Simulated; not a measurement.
CH8BGeN. Total charge 0; spin multiplicity 1. The bonds changed during the relaxation, so this is another structure than the one it started from.

```xyz
12

B     0.9804    0.1741    0.5450
C     0.6005    0.0164   -0.9113
N     0.3746   -1.1213   -1.5428
Ge   -1.0227    0.6220    1.1147
H     1.5328    1.2098    0.8190
H     1.2750   -0.8369    1.1378
H     0.4143    0.8887   -1.5399
H    -0.0301   -1.1639   -2.4626
H     0.5237   -1.9931   -1.0594
H    -1.0151    0.9249    2.6260
H    -1.9858   -0.5658    0.8700
H    -1.6476    1.8450    0.4035
```

**Question.** List the harmonic frequencies (cm⁻¹, unscaled) at PBE0-D4/def2-TZVP. (Best estimate.)

**Answer.** The calculation gave: 90, 124, 226, 363, 432, 453, 468, 551, 682, 731, 799, 830, 869, 883, 890, 968, 1042, 1157, 1192, 1369, 1512, 1671, 2095, 2106, 2128, 2486, 2565, 3134, 3585, 3705.

**Question.** Is this a minimum?

**Answer.** Yes, all 30 modes are real.

**Question.** Give the ideal-gas thermochemistry at 298.15 K and 1 bar (rigid rotor, harmonic oscillator; point group C1, symmetry number 1).

**Answer.** Zero-point energy 233.9 kJ/mol; H(298) − E = 254.2 kJ/mol; entropy 338.6 J/(mol·K), of which translation 168.3, rotation 110.0, vibration 60.3; G(298) − E = 153.3 kJ/mol. Modes under 100 cm⁻¹ are hindered rotations or soft bends, so the harmonic entropy is rough.

**Question.** Rotational constants (cm⁻¹)?

**Answer.** 0.3668, 0.07363, 0.06741.

Wall-clock times of runs on this molecule (12 atoms): PBE0-D4/def2-TZVP relaxation, 26 s; PBE0-D4/def2-TZVP vibrational analysis, 2.3 min. They ran on 4 threads of Arm Neoverse V2 (where recorded). Some hosts were shared with other jobs. The program was a development build.
